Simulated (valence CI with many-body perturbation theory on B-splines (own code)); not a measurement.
The numbers below are computed, except where a source is named.
## A CI+MBPT run for Rn²³⁺

The program does CI of the valence electrons with many-body perturbation theory for a frozen closed Dirac-Fock core.

Command, and the settings that its task file holds:

```sh
python run_cv.py task.json out
```

```
atom Rn  Z=86  mass_number=222  rms_radius_fm=5.6915
core [Kr] 4d10 4f14
valence 5s2 5p2
avg = 1
basis = S
breit = 1
cap = 10000
capref = 1200
cscale = 1
de = 0.0
dress = 0
eps = 2e-08
extrap = 1
h = 0.27
hh = 1
l2 = 3
lcore = 6
maxit = 60
n2 = 5
natural = 1
nlev = 20
nno = [3, 3, 3, 2, 1]
nroot = 26
nsp = [3, 3, 2, 1, 0]
pt2 = 1
qed = 1
rpa = 1
s1 = 1
s2 = 1
s3 = 1
screen = 1
tol = 2e-05
whole = 1
```

Question: What became of the run, and why?

Answer: It gave no result: the electrons of core and valence do not add up to the charge. The program said: "core and valence hold 64 electrons, the ion has 63".
